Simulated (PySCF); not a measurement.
Labels have come off several samples. The candidates:

A. `C#CCn1nc(F)cc1[SiH3]`
B. `FC(F)c1cccc2c1COC2`
C. delta-valerolactone
D. `C(#C)[C@@H]1CC[C@@H]2C[C@H]12`

Spectrum 1. $^{1}$H NMR (400 MHz, computed): δ 2.92 (m, 1H), 1.92 (m, 1H), 1.90 (m, 1H), 1.88 (m, 1H), 1.48 (m, 1H), 1.46 (d, 1H), 1.37 (m, 1H), 1.31 (m, 1H), 0.39 (m, 1H), 0.38 (m, 1H). $^{13}$C{$^{1}$H} NMR (computed): δ 92.3 (C), 74.5 (CH), 33.3 (CH), 32.7 (CH2), 31.8 (CH2), 26.7 (CH), 22.3 (CH), 7.2 (CH2).

Spectrum 2. $^{1}$H NMR (400 MHz, computed): δ 6.25 (m, 1H), 4.96 (d, 2H), 4.61 (s, 3H), 1.92 (t, 1H). $^{13}$C{$^{1}$H} NMR (computed): δ 173.1 (C), 135.8 (C), 108.6 (CH), 83.4 (C), 82.8 (CH), 44.2 (CH2).

Spectrum 3. $^{1}$H NMR (400 MHz, computed): δ 7.66 (m, 1H), 7.62 (m, 1H), 7.43 (m, 1H), 6.84 (m, 1H), 5.89 (s, 2H), 5.57 (s, 2H). $^{13}$C{$^{1}$H} NMR (computed): δ 149.0 (C), 147.3 (C), 134.6 (C), 132.3 (CH), 131.1 (CH), 128.8 (CH), 123.4 (CH), 78.5 (CH2), 78.0 (CH2).

Spectrum 4. $^{1}$H NMR (400 MHz, computed): δ 4.48 (m, 2H), 2.52 (dd, J = 8.0, 6.6 Hz, 2H), 1.74 (m, 2H), 1.60 (m, 2H). $^{13}$C{$^{1}$H} NMR (computed): δ 170.4 (C), 71.3 (CH2), 34.1 (CH2), 27.2 (CH2), 25.0 (CH2).

No relativistic terms, a single conformation, averaged over atoms made equivalent by symmetry, fast rotation or ring inversion, isolated molecule. PBE0/pcSseg-1 with gauge-including orbitals; J: B3LYP/pcJ-1 (spin–dipole term left out of most H,H and C,H couplings); geometry from GFN2-xTB; PySCF 2.14.

Shifts are taken against calculated references (same method and geometry level): $^{1}$H, $^{13}$C vs TMS. Multiplet labels drop J under 1 Hz and among equivalent protons, and merge close values. Unscaled 3J(H,H) run several per cent high. Splittings of carbon signals by F and P are missing where no couplings were computed. Where no couplings were computed, multiplicities follow the n + 1 count of equivalent neighbours, and m marks all less simple cases (inequivalent or close neighbours, rings, F or P nearby). Shifts are as computed. Against solution values, carbons near 30 ppm lie about +3 ppm off and those near 130 ppm about +5 ppm. Of 1211 compounds with measured shifts, 218 miss one by over three times the rms of a fit or turn the order of signals round; such compounds aren't used in these exercises.

Task: Match each spectrum to its structure.

Result: 1–D, 2–A, 3–B, 4–C.

- Spectrum 1 (D): 8 $^{13}$C signals; δC 92.3 is an alkyne carbon; δC 74.5 is a terminal alkyne carbon.
- Spectrum 2 (A): 6 $^{13}$C signals; δC 173.1 is an aromatic carbon bearing fluorine; δC 83.4 is an alkyne carbon.
- Spectrum 3 (B): 9 $^{13}$C signals; δC 132.3 is an aromatic CH; δC 131.1 is an aromatic CH.
- Spectrum 4 (C): 5 $^{13}$C signals; δC 170.4 is an ester carbonyl carbon; δC 71.3 is an sp3 CH2 bonded to O.

Wall times: PBE0/pcSseg-1 NMR shielding (4 runs, 15 to 20 atoms), 15 to 52 s each; B3LYP/pcJ-1 indirect spin-spin coupling (15 atoms), 48 s. They ran on one thread of Arm Neoverse V1 (where recorded). This isn't a like-for-like benchmark. Some hosts were shared with other jobs, which can slow a run.
